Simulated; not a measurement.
A set of 12 reactions (group exchange), with CCSD(T)/CBS values in kJ/mol:

```
                                                                              reaction     ΔE
                        `O[SiH2][AlH][SiH3]` + `CBF` → `CB(F)[SiH2]O` + `[AlH2][SiH3]`   29.2
                           `BC[SiH2]CC` + `C[SiH](N)Cl` → `BC[SiH](N)Cl` + `CC[SiH2]C`    5.5
                                     `[SiH3]BOCS` + `CN(C)C` → `CN(C)B[SiH3]` + `COCS`   -0.6
                                   `CCCCl` + `[SiH3][SiH3]` → `[SiH3][SiH2]CCl` + `CC`  -17.4
                                           `CC[CH2][ZnH]` + CH₄ → `C[CH2][ZnH]` + `CC`   12.3
                          `C=CCC(C)C` + `[F][AlH][F]` → `C=C[CH2][Al]([F])[F]` + `CCC`  -33.6
                                     `[SiH3]BOCS` + `N=CC=O` → `N=CB[SiH3]` + `O=COCS`  105.8
`N#[C][Ge]([F])([F])[C]#N` + `OC(F)[SiH3]` → `N#CC(O)(F)[SiH3]` + `N#[C][GeH]([F])[F]`   17.9
                        `[CH3][AlH][CH2]CCl` + `COC=O` → `[CH3][AlH][CH]=O` + `COCCCl`  137.5
                                 `OC(O)[SeH]` + `CO[SiH2]F` → `F[SiH2]OC[SeH]` + `OCO`  -15.1
       `B/C=C(/N)F` + `[CH3][Al]([CH3])[NH2]` → `[BH2][Al]([CH3])[CH3]` + `N/C=C(\N)F`  260.2
          `[NH2][AlH][CH2]Cl` + `CC([SiH3])C=N` → `C[CH]([SiH3])[AlH][NH2]` + `N=CCCl`   -3.5
```

Program: an electronic-structure code. Geometries: PBE0-D4/def2-TZVP. ΔE: electronic, gas phase. CBS: MP2 limit from def2 TZ/QZ plus the TZ coupled-cluster correction, frozen cores. This one scheme is used for every species. Double bonds are as drawn, so ΔE can hold a change between cis and trans. Functionals use def2-TZVPP. B3LYP here is the variant with VWN-RPA as its local correlation; programs differ in this. For Ge, Se outer-core shells are correlated without core-valence functions, which leaves a few kJ/mol of doubt a bond. Scalar relativity is left out up to krypton. Each species was taken in one conformer, which may not be the lowest. Close contacts that the SMILES don't draw, and that count in the energies: Cl···Al 2.70 Å in `[NH2][AlH][CH2]Cl`.

Problem. Give the mean, mean absolute and largest difference (level minus CCSD(T)/CBS, kJ/mol) for: r2SCAN-D4, PBE0-D4, ωB97X-V, B2PLYP, r2SCAN, B3LYP, HF/def2-TZVPP, MP2/def2-TZVPP, CCSD(T)/def2-TZVPP, HF/def2-QZVPP, SCS-MP2/def2-QZVPP, HF/CBS(def2), MP2/CBS(def2), CCSD/CBS(def2). (An estimate is asked.)

Solution. The program gave:
```csv
level,mean,mean absolute,largest
r2SCAN-D4,0.2,7.2,18.1
PBE0-D4,-1.9,4.9,-11.1
ωB97X-V,-1.5,2.7,-7.3
B2PLYP,0.6,3.0,10.8
r2SCAN,0.0,7.5,-20.0
B3LYP,-1.1,3.8,-10.9
HF/def2-TZVPP,0.2,4.9,13.9
MP2/def2-TZVPP,2.9,3.3,17.5
CCSD(T)/def2-TZVPP,0.5,1.0,3.9
HF/def2-QZVPP,0.4,5.1,14.5
SCS-MP2/def2-QZVPP,1.5,2.1,9.4
HF/CBS(def2),0.5,5.2,14.6
MP2/CBS(def2),2.4,2.9,19.0
CCSD/CBS(def2),-0.4,1.1,2.6
```

The largest T1 diagnostic in the set is 0.015, for `COC=O` (customary mark 0.02).

CCSD(T)/CBS is a level of theory with its own doubt, and the functionals carry their triple-zeta basis error, so these figures describe this set and don't rank the functionals.

Wall times of runs on species here (4 to 18 atoms): PBE0-D4/def2-TZVPP single point (46 runs), 0.25 to 7 s each on 2 to 4 threads, plus one NVIDIA H100 GPU for one of the runs; r2SCAN-D4/def2-TZVPP single point (46 runs), 0.6 to 11 s each on 2 to 4 threads, plus one NVIDIA H100 GPU for one of the runs; CCSD(T)/def2-QZVPP single point (8 runs), 3.1 s to 4.8 min each on 2 threads, plus one NVIDIA H100 GPU for 6 of the runs; MP2/def2-QZVPP single point (36 runs), 6.5 to 49 s each on 2 to 4 threads, plus one NVIDIA H100 GPU for one of the runs; CCSD(T)/def2-TZVPP single point (44 runs), 0.55 s to 21 min each on 2 to 4 threads, plus one NVIDIA H100 GPU for 4 of the runs; PBE0-D4/def2-TZVP vibrational analysis (29 runs), 1.7 s to 5.1 min each on 2 to 4 threads, plus one NVIDIA H100 GPU for one of the runs. They ran on various AMD EPYC, Arm Neoverse and Intel Xeon processors (where recorded). Some hosts and some GPUs were shared, so the times are rough. The program was a development build.
